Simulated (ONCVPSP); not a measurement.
# What one change does to a pseudopotential (thorium (Th), ONCV)

thorium, optimised norm-conserving Vanderbilt (ONCV), made with ONCVPSP 4.0.1 (LDA (Perdew-Wang 92), scalar-relativistic). Core [Xe] 4f14 5d10, reference 6s2 6p6 6d2 7s2. Waves: 6s+7s: rc 2.60 bohr, ncon 4, nbas 8, qcut 4.2 1/bohr, 3 projectors, debl 1.3 Ha; 6p: rc 2.05 bohr, ncon 4, nbas 7, qcut 4.5 1/bohr, 2 projectors, debl 3.7 Ha; 6d: rc 4.00 bohr, ncon 5, nbas 10, qcut 4 1/bohr, 1 projector; f scattering state at 0.14 Ha: rc 4.25 bohr, ncon 3, nbas 7, qcut 3 1/bohr, 2 projectors, debl 2.5 Ha. Local part: polynomial inside 1.85 bohr (lpopt 5, dvloc0 4 Ha). Core correction: Teter function, fcfact 5, rcfact 1.45.

In the f channel the program set the typed energies aside and used -0.147, 2.353 Ha.

Change: local potential polynomial inside 1.85 bohr (lpopt 5, dvloc0 5.5 Ha).

Cutoffs: the cutoffs (Ha) at which the residual kinetic energy of the hardest occupied pseudo-wave falls to 1 and 0.1 mHa per electron; they do not see the model core or the augmentation charge, which bear on the density cutoff. Errors are all-electron minus pseudo energies relative to the spin-unpolarised reference configuration.

How do hardness, ghosts and transferability respond?

The potential gets neither clearly harder nor softer (14 Ha and 32 Ha → 14 Ha and 32 Ha); the errors of the 4 common tests hardly move; the range in which the s phases agree widens (upper end 2.6 → 4.1); neither file shows a bound ghost.

```tsv
quantity	base	changed
cutoff, loose	14 Ha	14 Ha
cutoff, tight	32 Ha	32 Ha
bound ghosts	none	none
GHOST(+) flags under 300 eV	s at 70.2 eV	s at 161.9 eV
error for 6s2 6p6 6d2 7s1, meV [ΔE 7.09 eV]	-4.4	-4.5
error for 6s2 6p6 6d2 7s0, meV [ΔE 19.56 eV]	-18	-19
error for 6s2 6p6 6d1 7s0, meV [ΔE 38.59 eV]	-13	-14
error for 6s2 6p6 6d1 7s2 7p1, meV [ΔE 2.31 eV]	+0.8	+0.9
s: phases at 2.64 bohr within 0.05 rad from the reference energy up to (Ha; the scan ends near 5)	2.6	4.1
p: phases at 2.08 bohr within 0.05 rad from the reference energy up to (Ha; the scan ends near 5)	to the end of the scan	to the end of the scan
d: phases at 4.06 bohr within 0.05 rad from the reference energy up to (Ha; the scan ends near 5)	0.4	0.4
f: phases at 4.31 bohr within 0.05 rad from the reference energy up to (Ha; the scan ends near 5)	-0.1	-0.1
rms error of d²Exc/dni dnj with the model core, mHa	0.75	0.75
```

Two timed runs behind this needed 5 s of wall time each, on one thread (processor not recorded).
